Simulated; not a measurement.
The vanadium ion V2+, configuration [Ar] 3d3 (the NIST ground configuration).

All-electron calculation, scalar-relativistic Kohn-Sham, SCAN, spin-polarised, spherical densities, finite nucleus; open shells are filled with parallel spins first; meta-GGA in the generalised Kohn-Sham scheme; Fermi nuclear charge, rms radius 3.6002 fm. Program: a radial shooting solver on a logarithmic mesh with Libxc functionals.

Energy parts (hartree):
part                       energy
total                  -948.59387
kinetic                 957.44644
electron-nucleus      -2245.02752
Hartree                 384.18226
exchange-correlation    -45.19505

Orbitals (lengths in bohr, moments of r in powers of bohr):
\begin{tabular}{lrrr}
orbital & occ. & eigenvalue (hartree) & <r^4> \\ \hline
1s down & 1 & -198.5360 & 0.00009101 \\
1s up & 1 & -198.5350 & 0.00009101 \\
2s up & 1 & -23.05785 & 0.02205 \\
2s down & 1 & -23.00544 & 0.02186 \\
2p up & 3 & -19.30015 & 0.01763 \\
2p down & 3 & -19.26105 & 0.01742 \\
3s up & 1 & -3.33615 & 1.726 \\
3s down & 1 & -3.19191 & 1.758 \\
3p up & 3 & -2.32841 & 2.523 \\
3p down & 3 & -2.18628 & 2.569 \\
3d up & 3 & -0.81953 & 10.64 \\
\end{tabular}

The highest occupied level is 3d up at -22.301 eV. The electron density at the nucleus is 9929 e/bohr^3 (large components only). Summed over all electrons, <r^2> = 16.58 bohr^2, which gives a Langevin (diamagnetic) susceptibility term of -13.1 x 10^-6 cm^3/mol.

Empty levels of this run are not shown, since the potential may be unsettled where no density lies.

Run time: the run behind this took 0.11 s on one thread (processor not recorded).
